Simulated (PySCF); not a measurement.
Cartesian coordinates in Å; atom numbers follow the order of the lines, from 1:
```xyz
18

Ru   -0.001    0.136   -0.412
C     1.168   -0.458    1.425
C    -0.203   -0.713    1.694
C    -0.927    0.504    1.618
C     0.014    1.544    1.296
C     1.301    0.952    1.180
H     1.969   -1.194    1.425
H    -0.644   -1.697    1.846
H    -1.995    0.628    1.786
H    -0.212    2.605    1.197
H     2.230    1.482    0.974
C     1.308    0.097   -1.733
O     2.141    0.089   -2.515
C    -1.120    1.146   -1.506
O    -1.809    1.798   -2.145
N    -0.812   -1.593   -1.099
C    -1.083   -2.283   -2.041
O    -1.383   -3.025   -2.912
```

Geometry: PBE0-D3(BJ)/def2-SVP; GIAO shifts from PySCF 2.14, gas phase, scalar relativity only through the core potential, averaged over equivalent atoms.

At PBE0/pcSseg-1 (def2-TZVP on Ru) (269 basis functions, 5.9 min wall time (4.8 min CPU) on 1 thread of an Intel Xeon, shared host):
```json
{"atoms": "C12/C14", "δ (ppm)": "223.6"}
{"atoms": "C17", "δ (ppm)": "140.9"}
{"atoms": "C2/C3/C4/C5/C6", "δ (ppm)": "93.3"}
{"atoms": "H7/H8/H9/H10/H11", "δ (ppm)": "5.06"}
{"atoms": "O13/O15", "δ (ppm)": "420.1"}
{"atoms": "O18", "δ (ppm)": "129.5"}
{"atoms": "N16", "δ (ppm)": "-36.4"}
```

δ = σ(ref) − σ, references computed at the same level: ¹³C (184.41 ppm) and ¹H (31.27 ppm) vs TMS; ¹⁷O (334.56 ppm) against H2O; ¹⁵N (265.67 ppm) vs NH3.

**Question.** Estimate the result of repeating the calculation with B3LYP/pcSseg-1 (def2-TZVP on Ru).

**Answer.** 
```csv
atoms,δ at B3LYP/pcSseg-1 (def2-TZVP on Ru),change
C12/C14,223.4,-0.2
C17,139.9,-1.0
C2/C3/C4/C5/C6,94.2,+0.9
H7/H8/H9/H10/H11,4.99,-0.07
O13/O15,420.8,+0.7
O18,131.4,+1.9
N16,-34.9,+1.5
```

References, each an isolated molecule treated in the same way: ¹³C (σref 179.24), ¹H (σref 31.38) vs TMS; H2O for ¹⁷O (σref 334.04); ¹⁵N (σref 263.54) against NH3.

The largest change is at O18 (oxygen bonded to C). Cost: 269 basis functions, 4.3 min wall time (3.7 min CPU) on 1 thread of an Intel Xeon, shared host. The order of the carbon signals is the same at both levels.

Ru is described by an effective core potential, so it has no shielding of its own here; spin–orbit effects on the atoms bonded to it, which can be large, are absent, and the values of these neighbours are rough. The averaged C atoms aren't alike in the static structure (σ from 62 to 100 ppm); the average presumes fast exchange among these sites. Unscaled 17O shifts of doubly bonded oxygen tend to come out too high, by tens of ppm or more. Experimental scales use liquid or dissolved standards, which lie at an offset from isolated NH3 (liquid NH3: subtract about 20 ppm) and H2O (liquid H2O: subtract about 36 ppm).
